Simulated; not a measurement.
Results of a calculation; reference values are marked as such.
The darmstadtium ion Ds14+, configuration [Xe] 4f14 5d9 5f14 6s2 6p3 (not the ground configuration). Code: a radial shooting solver on a logarithmic mesh with Libxc functionals. Model: scalar-relativistic Kohn-Sham, BLYP, spin-polarised, spherical densities, finite nucleus; open shells are filled with parallel spins first (spin-orbit coupling, left out, can overturn this in heavy ions); Fermi nuclear charge, rms radius 6.05 fm (estimated from 0.836 A^(1/3) + 0.57 fm).

Normalised radial functions P(r) = r R(r), r in bohr:

```
   r/bohr * 6s down, o 5f down (the largest magnitude, 1.34, reaches the edge; | marks zero, & curves that meet)
 0.001624                             o   *
 0.002165                             o   *
 0.002865                             o   *
 0.003791                             o   *
 0.005056                             o   *
  0.00669                             o  *
 0.008852                             o*
  0.01181                            *o
  0.01562                          *  o
  0.02067                        *    o
  0.02757                       *     o
  0.03648                         *   |o
  0.04865                             |*o
  0.06437                             |   o *
  0.08517                             |      o*
   0.1136                             | *        o
   0.1503                     *       |              o
   0.1989                   *         |              o
   0.2652                             |*     o
   0.3509                      o      |             *
   0.4643        o                    |          *
   0.6193  o               *          |
   0.8195    * o                      |
    1.093       *        o            |
    1.446                   *    o    |
    1.913                           *o|
    2.552                             &
    3.377                             &
```

6s down: eigenvalue -349.91 eV, 5 radial nodes at r = 0.0106, 0.0462, 0.121, 0.261, 0.543 bohr, <r> = 0.925 bohr, 90 % of the charge inside 1.29 bohr. 5f down: eigenvalue -296.59 eV, 1 radial node at r = 0.309 bohr, <r> = 0.709 bohr, 90 % of the charge inside 1.05 bohr.

Timing: the run behind this took 0.31 s of wall time on one thread (processor not recorded).
